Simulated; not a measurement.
Values are calculated unless marked as measured or tabulated.
Kinetic energies: the exact non-interacting value of the Kohn-Sham orbitals and orbital-free approximations, as 100 (|E| - |E exact|)/|E exact|, negative where the magnitude is too small. Species: Ar3+ [Ne] 3s2 3p3; Si2+ [Ne] 3s2; Lr+ [Rn] 5f14 7s2. Level of theory: non-relativistic Kohn-Sham, r2SCAN, spin-polarised, spherical densities, point nucleus; meta-GGA in the generalised Kohn-Sham scheme (a radial shooting solver on a logarithmic mesh with Libxc functionals). Every spin shell is full or empty, so the densities are truly spherical. Functionals are evaluated on that one density, not self-consistently.

[
 {"functional": "exact (hartree)", "Ar3+": "523.926", "Si2+": "288.053", "Lr+": "33557.3"},
 {"functional": "Thomas-Fermi", "Ar3+": "-7.07", "Si2+": "-7.52", "Lr+": "-4.24"},
 {"functional": "von Weizsacker", "Ar3+": "-40.93", "Si2+": "-36.40", "Lr+": "-67.49"},
 {"functional": "TF + vW", "Ar3+": "+52.00", "Si2+": "+56.08", "Lr+": "+28.28"},
 {"functional": "TF + vW/9", "Ar3+": "-0.51", "Si2+": "-0.46", "Lr+": "-0.63"},
 {"functional": "LC94", "Ar3+": "+0.19", "Si2+": "+0.20", "Lr+": "+0.05"},
 {"functional": "revAPBEK", "Ar3+": "+0.65", "Si2+": "+0.73", "Lr+": "+0.18"},
 {"functional": "Perdew 92", "Ar3+": "-0.50", "Si2+": "-0.44", "Lr+": "-0.62"},
 {"functional": "LKT", "Ar3+": "+29.62", "Si2+": "+32.52", "Lr+": "+14.49"},
 {"functional": "Ernzerhof", "Ar3+": "+0.09", "Si2+": "+0.24", "Lr+": "-0.44"}
]

Time and hardware: 3 timed runs behind this took 0.17 to 0.47 s of wall time each, on one thread (processor not recorded).
